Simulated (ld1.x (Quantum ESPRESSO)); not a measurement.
einsteinium (Es), RRKJ: configuration errors across variants

ld1.x (Quantum ESPRESSO) 7.5 input, shortened:

```
&input
   title='Es', zed=99., rel=1, dft='PBE', iswitch=3,
   config='[Rn] 5f10.5 6d0.5 7s2 7p0'
 /
 &inputp
   pseudotype=2, tm=.false., rho0=0.02, lloc=1,
   nlcc=.false.
 /
4
6S  1  0   2.00   0.00  1.80  1.80  0.0
6D  3  2   0.50   0.00  2.55  2.55  0.0
5F  4  3  10.50   0.00  1.25  1.25  0.0
6P  2  1   6.00   0.00  1.90  1.90  0.0
 &test
   configts(1)='5f10.5 6s2 6p6 6d0.5 7s2 7p0'
 /
```

Occupied shells without a wave of their own: 7s. They enter only through the test configuration that unscreens the potential.

All-electron excitation energies from the reference (eV): (1) 5f11 6s2 6p6 6d0 7s2 7p0 -2.413; (2) 5f11 6s2 6p6 6d0 7s1 7p0 4.250; (3) 5f11 6s2 6p6 6d0 7s0 7p0 16.730; (4) 5f10 6s2 6p6 6d1 7s1 7p0 10.753; (5) 5f10 6s2 6p6 6d0 7s2 7p0 8.188; (6) 5f11 6s2 6p6 6d0.5 7s1.5 7p0 -0.725.

For the base: The 7s level has no wave, so the channel is fitted at the deeper level alone: the likely source of the large errors.

On the changes marked as counting shells twice: ld1.x takes every shell without a wave as core, so the model core holds the marked electrons as well and exchange and correlation see them twice. This cancels in the reference configuration, but the file is broken for other ones, and its errors say nothing about a proper core correction.

Tests that are not counted but printed errors over 1 eV. “base”: 5f11 6s2 6p6 6d0 7s1 7p1 (solver errors, printed error -2.1 eV). “wave 6s (bound): rc 1.80 bohr becomes 6s (bound): rc 2.28 bohr”: 5f11 6s2 6p6 6d0 7s1 7p1 (solver errors, printed error -2.1 eV). “wave 5f (bound): rc 1.25 bohr becomes 5f (bound): rc 1.70 bohr”: 5f11 6s2 6p6 6d0 7s1 7p1 (solver errors, printed error -2.1 eV). “wave 6d (bound): rc 2.55 bohr becomes 6d (bound): rc 2.36 bohr”: 5f11 6s2 6p6 6d0 7s1 7p1 (solver errors, printed error -2.1 eV). “core correction a·sin(br)/r model core inside 1.06 bohr (7s counted twice)”: 5f11 6s2 6p6 6d0 7s1 7p1 (solver errors, printed error -2.2 eV).

5 further variants failed, have other tests or another functional or relativity, and are left out.

The file “base” misses its own reference levels by 0.3 eV. The file “wave 6s (bound): rc 1.80 bohr becomes 6s (bound): rc 2.28 bohr” misses its own reference levels by 0.3 eV. The file “wave 5f (bound): rc 1.25 bohr becomes 5f (bound): rc 1.70 bohr” misses its own reference levels by 0.3 eV. The file “wave 6d (bound): rc 2.55 bohr becomes 6d (bound): rc 2.36 bohr” misses its own reference levels by 0.3 eV. The file “core correction a·sin(br)/r model core inside 1.06 bohr (7s counted twice)” misses its own reference levels by 0.3 eV. The file “wave 5f (bound): rc 1.25 bohr becomes 5f (bound): rc 1.04 bohr” misses its own reference levels by 0.3 eV.

Errors AE − PS in meV (a dash: test not solved or not reliable):

```csv
change,(1),(2),(3),(4),(5),(6),bound ghosts
base,-27,-409,-1029,-467,+44,-157,none
wave 6s (bound): rc 1.80 bohr becomes 6s (bound): rc 2.28 bohr,-27,-399,-1004,-458,+46,-152,none
wave 5f (bound): rc 1.25 bohr becomes 5f (bound): rc 1.70 bohr,-12,-391,-1008,-445,+55,-144,none
wave 6d (bound): rc 2.55 bohr becomes 6d (bound): rc 2.36 bohr,-27,-410,-1030,-469,+45,-157,none
core correction a·sin(br)/r model core inside 1.06 bohr (7s counted twice),-32,-559,-1536,-552,-2.4,-167,none
wave 5f (bound): rc 1.25 bohr becomes 5f (bound): rc 1.04 bohr,-29,-411,-1032,-470,+43,-158,none
```

**Question.** Give the same row for: local potential all-electron potential smoothed inside 2.05 bohr (lloc = -1).

**Answer.** -49, +220, +658, –, –, +52; bound ghosts: none. Not counted: 5f10 6s2 6p6 6d1 7s1 7p0 (solver errors, printed error +1.4 eV); 5f10 6s2 6p6 6d0 7s2 7p0 (solver errors, printed error -3811 eV).

Time and hardware: 7 timed runs behind this needed 2.1 to 2.6 s of wall time each (median 2.2 s), on one thread (processor not recorded).
